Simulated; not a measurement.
Reactions of `N=C(F)S[SiH2]N`.

Gas-phase electronic energies from the program, PBE0-D4/def2-TZVP geometries. CCSD(T)/CBS is the MP2 limit (def2-TZVPP, def2-QZVPP) plus CCSD(T) − MP2 in def2-TZVPP, frozen cores. This one scheme is used for every species. For Ge outer-core shells are correlated without core-valence functions, which leaves a few kJ/mol of doubt a bond. Scalar relativity is left out up to krypton. One conformer a species, not always the lowest.

| reaction | HF/CBS(def2) (eV) | CCSD(T)/CBS(def2) (eV) |
| --- | --- | --- |
| `N=C(F)S[SiH2]N` + `N[Si](O)(F)F` → `N[SiH2]O[Si](N)(F)F` + `N=C(F)S` | -0.83 | -0.63 |
| `N=C(F)S[SiH2]N` + `[SiH3]S` → `N[SiH2]S[SiH3]` + `N=C(F)S` | -0.04 | -0.06 |
| `N=C(F)S[SiH2]N` + `C=C` → `C=C[SiH2]N` + `N=C(F)S` | 0.64 | 0.68 |
| `N=C(F)S[SiH2]N` + `NCN` → `NCN[SiH2]N` + `N=C(F)S` | -0.03 | 0.05 |
| `N=C(F)S[SiH2]N` + `OBF` → `N[SiH2]OBF` + `N=C(F)S` | -0.65 | -0.41 |
| `N=C(F)S[SiH2]N` + HCl → `N=C(F)Cl` + `N[SiH2]S` | 0.15 | 0.25 |
| `N=C(F)S[SiH2]N` + `[OH][GeH3]` → `N[SiH2][O][GeH3]` + `N=C(F)S` | -0.81 | -0.57 |

Largest T1 diagnostic: 0.014, for `N=C(F)S`.

Wall times of runs on species here: PBE0-D4/def2-TZVP vibrational analysis (12 runs), 1.5 s to 6.3 min each. They ran on 2 to 4 threads of various AMD EPYC, Arm Neoverse and Intel Xeon processors (where recorded). Some shared hosts; development build.
